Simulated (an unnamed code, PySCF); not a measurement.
Gas-phase reaction (SMILES): C[SiH](Cl)N[SiH3] + N (NH3) + 2 [SiH4] (SiH4) → C[SiH3] [methylsilane] + 2 N[SiH3] + [SiH3]Cl; bond separation energy.

Geometries: B3LYP-D3(BJ)/def2-TZVP minima from the unnamed code, one conformer each, not searched for the lowest. Cores are frozen in the correlated levels unless marked. Spin-orbit coupling is left out. Non-relativistic. CBS(X,Y): correlation extrapolated as X^-3; Hartree-Fock from the larger set. The bracket is a focal-point correction in the basis named. Thermal terms are rigid-rotor harmonic-oscillator values from B3LYP-D3(BJ) frequencies (unnamed code or PySCF) at 298.15 K and 1 atm. 1 Eh = 627.5095 kcal/mol.

```
species            E, RI-MP2/CBS(cc-pV(T+d)Z,cc-pV(Q+d)Z)+[CCSD(T)-MP2]/cc-pV(T+d)Z (unnamed code) (Eh)  E, r2SCAN-D4/def2-TZVPD (unnamed code + dftd4) (Eh)  H - E (Eh)
-----------------  ------------------------------------------------------------------------------  ---------------------------------------------  ----------
C[SiH](Cl)N[SiH3]                                                                     -1135.61780                                    -1136.91052     0.09904
C[SiH3]                                                                                -330.73641                                     -331.17241     0.06602
N (NH3)                                                                                 -56.50668                                      -56.54744     0.03799
N[SiH3]                                                                                -346.80066                                     -347.23851     0.05540
[SiH3]Cl                                                                               -750.69114                                     -751.49762     0.03058
[SiH4] (SiH4)                                                                          -291.46100                                     -291.85367     0.03520
```

**Question.** Work out ΔE and ΔH at 298.15 K at the first level, then ΔH at the second.

**Answer.** 
1. ΔE = [(-330.73641) + 2×(-346.80066) + (-750.69114)] - [(-1135.61780) + (-56.50668) + 2×(-291.46100)] = 0.01761 Eh = 11.1 kcal/mol at RI-MP2/CBS(cc-pV(T+d)Z,cc-pV(Q+d)Z)+[CCSD(T)-MP2]/cc-pV(T+d)Z.
2. The terms H - E add up to -0.00003 Eh, so ΔH = (0.01761 + (-0.00003))×627.5095 = 11.0 kcal/mol.
3. At r2SCAN-D4/def2-TZVPD the same steps give ΔE = 11.5 and ΔH = 11.4 kcal/mol, a shift of +0.4 from the first level.
4. These values are not checked against measurement here, since the tables used lack a sound gas-phase enthalpy of formation for at least one species.
